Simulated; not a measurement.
Reactions of CH₆FNSi (`CN[SiH2]F`).

Isolated molecules relaxed with PBE0-D4/def2-TZVP; ΔE leaves out vibrations. CCSD(T)/CBS adds triple-zeta CCSD(T) − MP2 to the extrapolated MP2 energy (def2 sets, frozen cores). This one scheme is used for every species, atoms too. DFT in def2-TZVPP. No spin–orbit coupling; open shells (•) take unrestricted orbitals. Spin–orbit coupling would lower the free atoms: a little for Cl. Bonds to Ge are less sure, by a few kJ/mol each and by 10 to 20 or more in all where they break to atoms, as the def2 sets lack core-valence functions. Scalar relativity is left out up to krypton. Each species was taken in one conformer, which may not be the lowest.

| reaction | MP2/CBS(def2) (kJ/mol) | HF/CBS(def2) (kJ/mol) | r2SCAN-D4 (kJ/mol) | CCSD/CBS(def2) (kJ/mol) | CCSD(T)/CBS(def2) (kJ/mol) |
| --- | --- | --- | --- | --- | --- |
| `CN[SiH2]F` → CH₃NH₂ + `F[SiH]` | 299 | 273 | 295 | 277 | 279 |
| `CN[SiH2]F` + `[SiH3]`• → `C[N][SiH2]F`• + SiH₄ | 102 | 39 | 67 | 75 | 79 |
| `CN[SiH2]F` → `NC(F)[SiH3]` | 287 | 287 | 260 | 278 | 274 |
| `CN[SiH2]F` + `NC#[C][AlH][NH2]` → `CN[SiH](N)F` + `C#[C][AlH][NH2]` | -126 | -118 | -106 | -126 | -125 |
| `CN[SiH2]F` + HCl → `CN[SiH2]Cl` + H–F | 35 | 57 | 43 | 43 | 41 |
| `CN[SiH2]F` → `C[NH]`• + `F[SiH2]`• | 496 | 341 | 429 | 461 | 469 |
| `CN[SiH2]F` + `[SiH3][GeH2][SiH3]` → `F[SiH2][GeH2][SiH3]` + `CN[SiH3]` | 41 | 37 | 41 | 40 | 41 |
| `CN[SiH2]F` → `NC[SiH2]F` | 84 | 90 | 81 | 82 | 82 |
| `CN[SiH2]F` + `[SiH3][NH][AlH][SiH2]Cl` → `F[SiH2][AlH][NH][SiH3]` + `CN[SiH2]Cl` | 20 | 16 | 18 | 19 | 19 |
| `CN[SiH2]F` + Cl• → `C[N][SiH2]F`• + HCl | 46 | 35 | 9 | 36 | 35 |

Largest T1 diagnostic: 0.015, for `F[SiH]`.

Wall-clock times of runs on species here (2 to 12 atoms): PBE0-D4/def2-TZVPP single point (21 runs), 0.15 to 5.5 s each; PBE0-D4/def2-TZVP vibrational analysis (19 runs), 1.2 s to 4 min each. They ran on 2 to 4 threads of various AMD EPYC, Arm Neoverse and Intel Xeon processors (where recorded). Some hosts were shared with other jobs. The program was a development build.
